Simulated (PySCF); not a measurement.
## Vertical ionisation of several complexes

Computed with PySCF 2.14.0, BP86, def2-SVP on the ligands and scalar-relativistic core potentials on the metal (def2; Stuttgart 1997 for actinides; CRENBL for Ra), no spin-orbit coupling, vacuum. One electron is taken off at the relaxed geometry; the lower of the one or two spin states computed is given. Charges are Mulliken's.

| compound | state | point group | M–first ligand (Å) | ionisation energy (eV) | −ε(HOMO) (eV) | state after | change of charge on M (e) | spin on M after (e) |
| --- | --- | --- | --- | --- | --- | --- | --- | --- |
| Hg(BH4)2 | singlet | C2h | 1.834 | 10.60 | 7.82 | doublet | 0.18 | 0.02 |
| Pb(CH3)H | singlet | Cs | 2.333 | 8.43 | 5.40 | doublet | 0.51 | 0.45 |
| At(CH3)I2 | singlet | Cs | 2.300 | 8.43 | 6.00 | doublet | 0.10 | 0.14 |
| Hf(NH2)4 | singlet | S4 | 2.061 | 7.82 | 5.21 | doublet | 0.25 | -0.05 |
| ThS2 | singlet | C2v | 2.417 | 8.07 | 5.27 | doublet | 0.53 | 0.04 |

Task: What follows for compound ReOF3, state singlet, point group Cs, M–first ligand (Å) 1.697?

Result: ionisation energy (eV): 10.13, −ε(HOMO) (eV): 6.53, state after: doublet, change of charge on M (e): 0.50, spin on M after (e): 0.94.

One start shape was tried for each compound. Distances are means of the shortest metal–ligand contacts. Small gap, closed shell not tested for a spin-broken solution: ReOF3. Open shells may have lower solutions than those found. Not shown here to be minima: Hg(BH4)2. Where the spin on M lies well between 0 and 1 the hole is shared, which such functionals overdo.

Timing: 19 timed runs behind this (inputs of 3 to 13 atoms) took 1.2 s to 2.6 min of wall time each (median 21 s), on 2 threads of various Arm Neoverse and Intel Xeon processors. The hosts were shared with other jobs, which can slow a run.
